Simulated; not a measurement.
The numbers below are computed, except where a source is named.
Correlation energies from several functionals, in hartree. Species: Cu [Ar] 3d10 4s1; Al2+ [Ne] 3s1; Yb [Xe] 4f14 6s2. Level of theory: non-relativistic Kohn-Sham, r2SCAN, spin-polarised, spherical densities, point nucleus; meta-GGA in the generalised Kohn-Sham scheme (a radial shooting solver on a logarithmic mesh with Libxc functionals). Every spin shell is full or empty, so the densities are truly spherical. Functionals are evaluated on that one density, not self-consistently.

| functional | Cu | Al2+ | Yb |
|---|---|---|---|
| PW92 | -2.5449 | -0.87724 | -7.1103 |
| PZ | -2.5400 | -0.87410 | -7.1138 |
| Wigner | -1.5132 | -0.54240 | -3.7649 |
| LYP | -1.3695 | -0.44285 | -3.7353 |
| P86 | -1.5265 | -0.44174 | -4.6553 |
| PW91 | -1.4583 | -0.43491 | -4.4375 |
| AM05 | -2.3420 | -0.79125 | -6.6773 |
| OP (B88) | -1.3190 | -0.43160 | -3.6472 |
| SCAN | -1.3647 | -0.38956 | -4.1957 |
| B95 | -1.5999 | -0.46272 | -5.1158 |
| Tao-Mo | -1.2797 | -0.35511 | -4.0306 |

Time and hardware: 3 timed runs behind this took 0.17 to 0.43 s of wall time each, on one thread (processor not recorded).
